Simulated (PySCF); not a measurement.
Chlorodimethylsilane, C₂H₇ClSi.
Numbering: `[CH3:1][SiH:2]([CH3:3])[Cl:4]` (hydrogens: H5, H6, H7 on C1; H8 on Si2; H9, H10, H11 on C3)

The same species was optimised twice, with GFN2-xTB and with PBE0-D3(BJ)/def2-SVP (PySCF), and the same property calculations (PySCF, gas phase) were run on both structures.

```csv
coordinate,GFN2-xTB,PBE0-D3(BJ)/def2-SVP,change
Si2–Cl4 (Å),2.032,2.085,+0.053
Si2–C3 (Å),1.900,1.867,-0.033
C1–Si2 (Å),1.900,1.867,-0.033
Si2–H8 (Å),1.466,1.493,+0.027
C1–H5 (Å),1.086,1.102,+0.016
C3–H11 (Å),1.086,1.102,+0.016
C1–H6 (Å),1.086,1.100,+0.014
C3–H10 (Å),1.086,1.100,+0.014
C1–H7 (Å),1.087,1.101,+0.014
C3–H9 (Å),1.087,1.101,+0.014
C1–Si2–C3 (°),110.6,112.4,+1.8
Si2–C3–H9 (°),111.5,110.3,-1.2
H9–C3–H10 (°),107.4,108.3,+0.9
Si2–C1–H5 (°),111.2,110.4,-0.8
Si2–C3–H11 (°),111.3,110.5,-0.8
H6–C1–H7 (°),107.4,108.2,+0.8
Si2–C1–H7 (°),111.5,110.7,-0.8
H10–C3–H11 (°),107.6,108.4,+0.8
```

Rotational constants: A = 5276, B = 3278, C = 2292 MHz (GFN2-xTB) against A = 5349, B = 3225, C = 2275 MHz (PBE0-D3(BJ)/def2-SVP). Atoms that the bonding makes alike are paired by their places after alignment.

On the GFN2-xTB structure: HOMO (eV) -8.55 [PBE0/pcSseg-1]; LUMO (eV) 1.10 [PBE0/pcSseg-1]; dipole (D) 2.02 [PBE0/pcSseg-1]; GIAO shielding of C1/C3 (mean) (ppm) 183.5 [PBE0/pcSseg-1]; GIAO shielding of Si2 (ppm) 339.6 [PBE0/pcSseg-1]; GIAO shielding of Cl4 (ppm) 968.1 [PBE0/pcSseg-1].

**Question.** What do these properties become on the PBE0-D3(BJ)/def2-SVP structure?

**Answer.** 
```tsv
property	level	on GFN2-xTB	on PBE0-D3(BJ)/def2-SVP	change
HOMO (eV)	PBE0/pcSseg-1	-8.55	-8.58	-0.03
LUMO (eV)	PBE0/pcSseg-1	1.10	0.92	-0.18
dipole (D)	PBE0/pcSseg-1	2.02	2.39	+0.37
energy, GFN2-xTB geometry as zero (kcal/mol)	PBE0/pcSseg-1	0.0	-1.4	-1.4
GIAO shielding of C1/C3 (mean) (ppm)	PBE0/pcSseg-1	183.5	181.8	-1.7
GIAO shielding of Si2 (ppm)	PBE0/pcSseg-1	339.6	331.2	-8.4
GIAO shielding of Cl4 (ppm)	PBE0/pcSseg-1	968.1	954.1	-14.0
```

The heavy atoms differ by 0.023 Å rms after alignment. Among all bonds Si2–Cl4 changes most (+0.053 Å). Changes are differences of the printed values. Neither structure is proved a minimum here.

Wall-clock times with 11 atoms in the input: PBE0/pcSseg-1 NMR shielding (2 runs), 8.2 to 13 s each; PBE0-D3(BJ)/def2-SVP geometry optimisation, 14 s. They ran on one thread of Intel Xeon Platinum 8375C (where recorded). This isn't a like-for-like benchmark. Some hosts were shared, so the times are rough.
